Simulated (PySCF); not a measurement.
Geometry (Å), X unknown:
```tsv
atom	x	y	z
X1	1.16	1.20	0.09
Cl2	3.47	1.16	0.14
Cl3	0.99	3.51	0.21
C4	-0.76	1.32	0.05
N5	-1.91	1.48	0.02
C6	-3.27	1.84	0.00
H7	-3.36	2.94	-0.02
H8	-3.78	1.46	0.90
H9	-3.76	1.42	-0.89
C10	1.37	-0.71	0.01
N11	1.58	-1.85	-0.04
C12	1.98	-3.20	-0.10
H13	3.08	-3.24	-0.15
H14	1.55	-3.68	-0.98
H15	1.64	-3.73	0.80
```

Total charge 0, multiplicity 1, PBE0-D3(BJ)/def2-SVP geometry.

GIAO shieldings of the other atoms, PBE0, x2c-TZVPall-2c with free s on X and pcSseg-1 elsewhere, two-component X2C with screened spin–orbit coupling, gas phase (PySCF).

```tsv
atoms	spin-free (ppm)	with spin–orbit (ppm)
N5/N11	83.8	85.6
C4/C10	28.6	43.3
C6/C12	156.4	156.8
H7/H8/H9/H13/H14/H15	27.95	27.98
```

The difference holds spin–orbit coupling.

Task: What is X, and roughly what is its own shielding with spin–orbit coupling?

Result: X is palladium (Pd); σ = 696 ppm at X1. The compound is cis-PdCl2(CNMe)2 (SMILES C[N+]#[C-]->[Pd]([Cl])([Cl])<-[C-]#[N+]C).

Run times: of two timed runs behind this (inputs of 15 atoms), the shorter took 2 min of wall time and the longer 7.2 min, on one thread of Intel Xeon Platinum 8488C. The hosts were shared with other jobs, which can slow a run.
